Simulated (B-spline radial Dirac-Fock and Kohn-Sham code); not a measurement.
**Radiative decay of the 2p1/2 hole in Ac³⁺**

System: the Ac³⁺ ion, configuration 1s2 2s2 2p6 3s2 3p6 3d10 4s2 4p6 4d10 4f14 5s2 5p6 5d10 6s2 6p6.

Calculated with a radial finite-basis atomic code, using a relativistic independent-particle model: LDA orbitals of the hole state, radiative multipoles to third order, Auger rates from the Coulomb interaction with a continuum orbital, Dirac-Fock energies.

```
       line  multipole  energy (eV)  rate (s⁻¹)  share (%)
 Lη (L2-M1)         E1      14072.7    1.13e+14       2.08
      L2-M3         E2      15159.5    5.47e+12      0.101
Lβ1 (L2-M4)         E1      15710.4    4.19e+15       77.0
Lγ5 (L2-N1)         E1      17806.0    3.05e+13      0.561
      L2-N3         E2      18152.2    1.61e+12     0.0296
Lγ1 (L2-N4)         E1      18401.3    9.16e+14       16.8
      L2-N6         E2      18765.5    5.22e+12     0.0959
      L2-O1         E1      18803.6    7.64e+12      0.140
Lγ6 (L2-O4)         E1      18998.1    1.68e+14       3.08
      L2-P1         E1      19042.4    1.60e+12     0.0293
```

The listed lines hold 100.0 % of the radiative rate. The radiative width is 3.58 eV in the length form and 3.67 eV in the velocity form; the two differ because the transition energies are not eigenvalue differences of the potential that gave the orbitals.
